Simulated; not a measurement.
Reactions of `BCOC`.

Calculated with an electronic-structure code (gas phase, PBE0-D4/def2-TZVP geometries, no zero-point term in ΔE). CBS: MP2 limit from def2 TZ/QZ plus the TZ coupled-cluster correction, frozen cores. This one scheme is used for every species. Functionals use def2-TZVPP. Triplets are unrestricted, without spin–orbit coupling. def2 core potentials past Kr. For I, Sn outer-core shells are correlated without core-valence functions, which leaves a few kJ/mol of doubt a bond. One conformer a species, not always the lowest. Close contacts that the SMILES don't draw, and that count in the energies: O···B 1.68 Å in `BCO`.

| reaction | ωB97X-V (eV) | MP2/CBS(def2) (eV) | HF/CBS(def2) (eV) |
| --- | --- | --- | --- |
| `BCOC` + `BC[SiH2]F` → `BBCOC` + `C[SiH2]F` | 0.21 | 0.31 | 0.27 |
| `BCOC` → `[CH2]` (triplet) + `BCO` | 4.27 | 4.15 | 3.01 |
| `BCOC` → `CBOC` | -2.41 | -2.55 | -2.40 |
| `BCOC` + `C=C(O)C=N` → `C=C(C=N)OC` + `BCO` | 0.42 | 0.38 | 0.69 |
| `BCOC` + `CCN` → `BNCC` + dimethyl ether | -1.59 | -1.65 | -1.56 |
| `BCOC` + HI → `COCI` + BH₃ | 0.43 | 0.26 | 0.44 |
| `BCOC` + `CC[SiH3]` → `BC[SiH2]CC` + CH₃OH | -0.95 | -1.15 | -0.81 |
| `BCOC` + `[OH][Sn][Cl]` → `C[O][Sn][Cl]` + `BCO` | 0.07 | 0.02 | 0.41 |
| `BCOC` → `CBCO` | -0.88 | -0.98 | -0.77 |
| `BCOC` + `[NH2][SnH3]` → `[BH2][SnH2][NH2]` + dimethyl ether | 0.19 | 0.10 | 0.17 |

**Question.** Give the CCSD(T)/CBS values in the same order. (An estimate is asked.)

**Answer.** Computed: 0.25, 4.09, -2.49, 0.39, -1.62, 0.33, -1.07, 0.05, -0.94, 0.10 eV.

Largest T1 diagnostic: 0.017, for `C[O][Sn][Cl]`.

Wall-clock times of runs on species here (2 to 16 atoms): PBE0-D4/def2-TZVPP single point (23 runs), 0.35 to 4.9 s each; PBE0-D4/def2-TZVP vibrational analysis (21 runs), 1.9 s to 3.8 min each. They ran on 2 to 4 threads of various AMD EPYC, Arm Neoverse and Intel Xeon processors (where recorded). Some hosts were shared with other jobs. The program was a development build.
